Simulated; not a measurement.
`N[SiH2]BF` + `CB(O)[SiH3]` → `FB[SiH2][SiH3]` + `CB(N)O`  (redistribution)

Computed with an electronic-structure code on PBE0-D4/def2-TZVP structures; ΔE is electronic, products minus reactants. CCSD(T)/CBS adds triple-zeta CCSD(T) − MP2 to the extrapolated MP2 energy (def2 sets, frozen cores). This one scheme is used for every species. DFT in def2-TZVPP. B3LYP here is the variant with VWN-RPA as its local correlation; programs differ in this. HSE06 is defined as in plane-wave codes. Each species was taken in one conformer, which may not be the lowest.

| level | ΔE (kJ/mol) | difference from CCSD(T)/CBS |
| --- | --- | --- |
| PBE-D4 | -108.3 | -7.3 |
| revPBE-D4 | -105.9 | -4.9 |
| B97M-V | -106.1 | -5.1 |
| ωB97X-V | -100.3 | 0.7 |
| B2PLYP | -101.7 | -0.7 |
| PBE-QIDH | -106.9 | -5.9 |
| PBE | -108.4 | -7.4 |
| B3LYP | -102.7 | -1.7 |
| r2SCANh | -108.6 | -7.6 |
| HSE06 | -109.5 | -8.5 |
| CAM-B3LYP | -101.4 | -0.4 |
| RPA@PBE/def2-TZVPP | -97.3 | 3.7 |
| HF/def2-SVP | -114.2 | -13.2 |
| HF/def2-TZVPP | -99.1 | 1.9 |
| MP2/def2-QZVPP | -100.4 | 0.6 |
| MP2/CBS(def2) | -100.2 | 0.8 |
| CCSD(T)/CBS | -101.0 | 0 |

Largest T1 diagnostic among the species: 0.015.

At CCSD(T), def2-SVP lies −15.9 kJ/mol from the extrapolated value and def2-TZVPP −1.2 kJ/mol. Leaving LDA and LC-ωPBE aside and taking each functional with its dispersion term where it has one, the values, not all of them listed here, spread over 9.2 kJ/mol, from HSE06-D4 to ωB97X-V. LDA lies −6.5 kJ/mol from PBE without D4.

CCSD(T)/CBS has its own doubt, a few kJ/mol and more with outer-core shells, so smaller differences from it don't rank the levels.

Wall times of runs on species here (9 to 11 atoms): revPBE-D4/def2-TZVPP single point (4 runs), 1.7 to 3.6 s each; CCSD(T)/def2-SVP single point (4 runs), 2.8 to 5.5 s each; MP2/def2-QZVPP single point (3 runs), 19 to 40 s each; PBE0-D4/def2-TZVP vibrational analysis (4 runs), 1.7 to 3.1 min each. They ran on 2 threads of Arm Neoverse V1 or Intel Xeon Platinum 8259CL (where recorded). Some hosts were shared, so the times are rough. The program was a development build.
